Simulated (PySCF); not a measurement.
# Ionisation energy of Cm(83+) by level of theory

Cm(83+) [Ne] 3s2 3p1 (2P) → Cm(84+) [Ne] 3s2 (1S), as a difference of total energies. Calculation: PySCF 2.14, in an uncontracted even-tempered set (16 s from 30 bohr⁻², ratio 2.5; 13 p from 39 bohr⁻², ratio 2.5; 4 d from 150 bohr⁻², ratio 2.7; 4 f from 220 bohr⁻², ratio 2.7); the spin-free X2C one-electron Hamiltonian (Gaussian nucleus). Correlated levels: outer shells: 1s2 frozen; virtual orbitals above 40 to 60 times the deepest correlated orbital energy dropped. The calculations carry no spin-orbit coupling.

```csv
method,ionisation energy (eV)
UHF,12015.8
MP2 (outer shells),12016.7
SCS-MP2 (outer shells),12016.6
CCSD (outer shells),12016.7
CCSD(T) (outer shells),12016.7
```

A first-order spin-orbit estimate (lowest level to lowest level, LS coupling) adds 762.5 eV.

Breit and QED terms and the two-electron picture change are absent.

First order in ζ underestimates the shift of j = l − 1/2 levels at high Z.

For comparison: 12950 ± 190 eV (theoretical estimate listed by NIST; NIST Atomic Spectra Database, ionization energies).
